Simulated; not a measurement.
Species: Bk. Configuration: [Rn] 5f9 7s2 (the NIST ground configuration). Method: scalar-relativistic Kohn-Sham, PBE, spin-polarised, spherical densities, finite nucleus; open shells are filled with parallel spins first (spin-orbit coupling, left out, can overturn this in heavy ions); Fermi nuclear charge, rms radius 5.82 fm (estimated from 0.836 A^(1/3) + 0.57 fm); hard spherical wall at 12 bohr; computed with a radial shooting solver on a logarithmic mesh with Libxc functionals.

Unscreened Slater integrals over Kohn-Sham orbitals (cm^-1). They are taken over the spin-up orbitals. Empty in this configuration: 6d.

\begin{tabular}{lr}
integral & value \\ \hline
F0(7s,7s) & 50457 \\
F0(7s,5f) & 64397 \\
G3(7s,5f) & 3470.5 \\
F0(7s,6p) & 62808 \\
G1(7s,6p) & 5758.3 \\
F0(7s,6d) & 52743 \\
G2(7s,6d) & 22716 \\
F0(5f,5f) & 164660 \\
F2(5f,5f) & 80277 \\
F4(5f,5f) & 51971 \\
F6(5f,5f) & 38006 \\
F0(5f,6p) & 132410 \\
F2(5f,6p) & 58365 \\
G2(5f,6p) & 39436 \\
G4(5f,6p) & 28748 \\
F0(5f,6d) & 75525 \\
F2(5f,6d) & 20005 \\
F4(5f,6d) & 9965.7 \\
G1(5f,6d) & 11646 \\
G3(5f,6d) & 8193.8 \\
G5(5f,6d) & 6025.1 \\
F0(6p,6p) & 118070 \\
F2(6p,6p) & 64228 \\
F0(6p,6d) & 73017 \\
F2(6p,6d) & 28580 \\
G1(6p,6d) & 28204 \\
G3(6p,6d) & 17339 \\
F0(6d,6d) & 56762 \\
F2(6d,6d) & 27346 \\
F4(6d,6d) & 17351 \\
\end{tabular}

Derived for the open shells (J is the average intra-shell exchange parameter used in DFT+U). 5f: F4/F2 = 0.647, F6/F2 = 0.473, J = (286 F2 + 195 F4 + 250 F6)/6435 = 6619 cm^-1.

The run behind this took 0.37 s of wall time on one thread (processor not recorded).
